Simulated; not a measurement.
Reaction (ligand exchange at a B–O bond): `OB[SiH3]` + `CN[SiH3]` → `CN([SiH3])B[SiH3]` + H₂O

Isolated molecules relaxed with PBE0-D4/def2-TZVP; ΔE leaves out vibrations. CBS: MP2 limit from def2 TZ/QZ plus the TZ coupled-cluster correction, frozen cores. This one scheme is used for every species. Functionals use def2-TZVPP. Each species was taken in one conformer, which may not be the lowest.

Q: Is it downhill or uphill in electronic energy at CCSD(T)/CBS, and by how much? (Best estimate.)

A: the program gave: Downhill: ΔE = -0.13 eV.

Q: What do these levels give: r2SCAN-D4, PBE, HF/def2-TZVPP, CCSD/def2-TZVPP, SCS-MP2/def2-QZVPP, CCSD/CBS(def2)? (Best estimate.)

A: The calculation gave: r2SCAN-D4 -0.05, PBE 0.00, HF/def2-TZVPP 0.22, CCSD/def2-TZVPP -0.05, SCS-MP2/def2-QZVPP -0.08, CCSD/CBS(def2) -0.08 eV.

Largest T1 diagnostic among the species: 0.014.

In def2-TZVPP, CCSD(T) changes the Hartree–Fock value by −0.32 eV (the triples alone add −0.05 eV) and MP2 changes it by −0.36 eV. The D4 term adds −0.15 eV with B3LYP and −0.09 eV with PBE0; it sums over pairs of atoms, weighted by their polarisabilities, and B3LYP, whose exchange is more repulsive, gets the larger term.

B3LYP here is the variant with VWN-RPA as its local correlation; programs differ in this.

Wall-clock times of runs on species here (3 to 10 atoms): CCSD(T)/def2-QZVPP single point, 1.4 s; PBE0-D4/def2-TZVP vibrational analysis (3 runs), 0.8 s to 2.8 min each. They ran on 2 threads of Arm Neoverse V1 (where recorded). Some hosts were shared, so the times are rough. The program was a development build.
